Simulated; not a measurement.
trans-[Cr(NCS)2(acac)2]- (C12H14CrN2O4S2⁻). The state is a quartet with charge -1. Geometry PBE-D4/def2-SVP; atoms count from 1.

```csv
atom,x (Å),y (Å),z (Å)
C1,-1.583,-1.564,2.249
C2,1.581,1.550,-2.251
C3,0.331,2.273,1.802
C4,1.169,2.951,2.868
C5,-0.869,2.880,1.366
C6,-1.721,2.327,0.382
C7,-2.985,3.064,-0.013
C8,-0.334,-2.272,-1.798
C9,-1.174,-2.953,-2.860
C10,0.870,-2.876,-1.367
C11,1.722,-2.323,-0.382
C12,2.992,-3.055,0.004
Cr13,-0.002,-0.001,0.003
N14,-0.990,-0.963,1.402
N15,0.987,0.960,-1.396
O16,0.802,1.168,1.375
O17,-1.528,1.228,-0.234
O18,-0.806,-1.169,-1.368
O19,1.525,-1.228,0.239
S20,-2.389,-2.378,3.400
S21,2.388,2.348,-3.411
H22,0.740,3.914,3.204
H23,1.269,2.271,3.739
H24,2.192,3.120,2.474
H25,-1.157,3.838,1.820
H26,-3.127,4.007,0.548
H27,-3.859,2.401,0.151
H28,-2.951,3.285,-1.100
H29,-0.733,-3.905,-3.212
H30,-2.188,-3.145,-2.453
H31,-1.298,-2.265,-3.721
H32,1.161,-3.832,-1.823
H33,3.122,-4.009,-0.540
H34,2.980,-3.251,1.096
H35,3.864,-2.397,-0.193
```

Single mean-field runs in def2-TZVP are fitted with def2-universal-jkfit. No other spin state of charge -1 was run.

Question: Estimate the Mulliken populations of the heavy atoms from the PBE0/def2-TZVP orbitals of the program.

Answer: 
```json
{"atom": "C1", "charge (e)": "0.02", "spin (α − β)": "0.04", "d electrons": "–"}
{"atom": "C2", "charge (e)": "0.02", "spin (α − β)": "0.04", "d electrons": "–"}
{"atom": "C3", "charge (e)": "0.46", "spin (α − β)": "0.01", "d electrons": "–"}
{"atom": "C4", "charge (e)": "-0.40", "spin (α − β)": "0.00", "d electrons": "–"}
{"atom": "C5", "charge (e)": "-0.47", "spin (α − β)": "0.01", "d electrons": "–"}
{"atom": "C6", "charge (e)": "0.46", "spin (α − β)": "0.01", "d electrons": "–"}
{"atom": "C7", "charge (e)": "-0.40", "spin (α − β)": "0.00", "d electrons": "–"}
{"atom": "C8", "charge (e)": "0.46", "spin (α − β)": "0.01", "d electrons": "–"}
{"atom": "C9", "charge (e)": "-0.40", "spin (α − β)": "0.00", "d electrons": "–"}
{"atom": "C10", "charge (e)": "-0.47", "spin (α − β)": "0.01", "d electrons": "–"}
{"atom": "C11", "charge (e)": "0.46", "spin (α − β)": "0.01", "d electrons": "–"}
{"atom": "C12", "charge (e)": "-0.40", "spin (α − β)": "0.00", "d electrons": "–"}
{"atom": "Cr13", "charge (e)": "0.09", "spin (α − β)": "3.16", "d electrons": "4.40"}
{"atom": "N14", "charge (e)": "0.02", "spin (α − β)": "-0.12", "d electrons": "–"}
{"atom": "N15", "charge (e)": "0.02", "spin (α − β)": "-0.12", "d electrons": "–"}
{"atom": "O16", "charge (e)": "-0.36", "spin (α − β)": "-0.04", "d electrons": "–"}
{"atom": "O17", "charge (e)": "-0.36", "spin (α − β)": "-0.04", "d electrons": "–"}
{"atom": "O18", "charge (e)": "-0.36", "spin (α − β)": "-0.04", "d electrons": "–"}
{"atom": "O19", "charge (e)": "-0.36", "spin (α − β)": "-0.04", "d electrons": "–"}
{"atom": "S20", "charge (e)": "-0.39", "spin (α − β)": "0.05", "d electrons": "–"}
{"atom": "S21", "charge (e)": "-0.39", "spin (α − β)": "0.05", "d electrons": "–"}
```
Mulliken values and Mayer orders depend strongly on the basis.

Question: Where does the spin sit?

Answer: Summed by element: C 0.13, Cr 3.16, N -0.24, O -0.16, S 0.11, H 0.00, of 3 unpaired in all. Largest on single atoms: Cr13 3.16, N14 -0.12, N15 -0.12.

Question: And the Mayer bond orders between bonded heavy atoms (over 0.3)?

Answer: Cr13–N14 0.71 (1.96 Å); Cr13–N15 0.71 (1.96 Å); Cr13–O16 0.66 (1.97 Å); Cr13–O17 0.66 (1.97 Å); Cr13–O18 0.66 (1.97 Å); Cr13–O19 0.66 (1.97 Å); C1–N14 2.33 (1.20 Å); C1–S20 1.84 (1.62 Å); C2–N15 2.33 (1.20 Å); C2–S21 1.84 (1.62 Å); C3–C4 0.97 (1.52 Å); C3–C5 1.37 (1.41 Å); C3–O16 1.40 (1.27 Å); C5–C6 1.37 (1.41 Å); C6–C7 0.97 (1.52 Å); C6–O17 1.40 (1.27 Å); C8–C9 0.97 (1.52 Å); C8–C10 1.37 (1.41 Å); C8–O18 1.40 (1.27 Å); C10–C11 1.37 (1.41 Å); C11–C12 0.97 (1.52 Å); C11–O19 1.40 (1.27 Å).
